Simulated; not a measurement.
Results of a calculation; reference values are marked as such.
F, configuration [He] 2s2 2p5. Code: a radial shooting solver on a logarithmic mesh with Libxc functionals. Model: non-relativistic Kohn-Sham, PBE, spin-polarised, spherical densities, point nucleus; open shells are filled with parallel spins first.

Local quantities along the radius. ELF = 1/(1 + alpha^2) is the electron localisation function; alpha = (tau - tau_W)/tau_unif compares the Pauli kinetic energy density with that of the uniform gas (summed over spins); 4 pi r^2 rho is in e/bohr; -r V(r) is the screened charge that the Kohn-Sham potential of spin up presents (atomic units).

r (bohr)    ELF     alpha  4 pi r^2 rho  -r V(r)
0.01177   1.000  0.004750        0.6338    8.806
0.01306   1.000  0.004902        0.7624    8.780
0.01449   1.000  0.005077        0.9148    8.752
0.01608   1.000  0.005278         1.094    8.722
0.01799   1.000  0.005531         1.323    8.684
0.01996   1.000  0.005806         1.572    8.646
0.02215   1.000  0.006128         1.861    8.603
0.02457   1.000  0.006507         2.193    8.556
0.02749   1.000  0.006994         2.604    8.499
0.0305    1.000  0.007537         3.038    8.440
0.03384   1.000  0.008191         3.522    8.376
0.03755   1.000  0.008986         4.058    8.304
0.042     1.000   0.01005         4.688    8.220
0.04661   1.000   0.01128         5.316    8.133
0.05171   1.000   0.01282         5.975    8.038
0.05738   1.000   0.01479         6.650    7.935
0.06367   1.000   0.01735         7.321    7.823
0.07122   1.000   0.02100         8.013    7.691
0.07902   0.999   0.02561         8.594    7.559
0.08768   0.999   0.03192         9.084    7.417
0.09729   0.998   0.04075         9.450    7.265
0.1088    0.997   0.05459         9.669    7.090
0.1207    0.995   0.07377         9.684    6.917
0.134     0.990    0.1028         9.500    6.733
0.1487    0.979    0.1477         9.118    6.539
0.1663    0.951    0.2261         8.504    6.319
0.1845    0.893    0.3454         7.786    6.103
0.2047    0.775    0.5386         6.982    5.877
0.2272    0.584    0.8432         6.162    5.642
0.2541    0.361     1.330         5.350    5.376
0.2819    0.218     1.894         4.739    5.114
0.3128    0.149     2.390         4.326    4.833
0.3471    0.133     2.555         4.145    4.544
0.3883    0.165     2.253         4.212    4.259
0.4308    0.249     1.736         4.485    4.016
0.478     0.390     1.251         4.894    3.760
0.5304    0.551    0.9022         5.357    3.488
0.5886    0.682    0.6821         5.783    3.206
0.6583    0.772    0.5428         6.104    2.898
0.7305    0.819    0.4694         6.208    2.613
0.8106    0.844    0.4293         6.092    2.334
0.8994    0.855    0.4120         5.758    2.068
1.006     0.854    0.4131         5.189    1.800
1.116     0.843    0.4310         4.522    1.574
1.239     0.821    0.4664         3.788    1.370
1.374     0.786    0.5225         3.047    1.188
1.537     0.727    0.6131         2.303    1.016
1.706     0.649    0.7352         1.702   0.8777
1.893     0.548    0.9085         1.206   0.7578
2.1       0.429     1.154        0.8191   0.6574
2.349     0.297     1.538        0.5143   0.5720
2.606     0.191     2.057        0.3185   0.5127
2.892     0.112     2.820        0.1878   0.4672
3.209     0.060     3.968        0.1050   0.4268
3.589     0.028     5.932       0.05245   0.3790
3.983     0.012     8.961       0.02564   0.3267
4.419     0.005     14.17       0.01159   0.2689

On this mesh the ELF has minima near r = 0.35 bohr, which separate the shells, and maxima near 0.90 (0.85).

Time and hardware: the calculation behind this took 0.12 s (wall time) on one thread (processor not recorded).
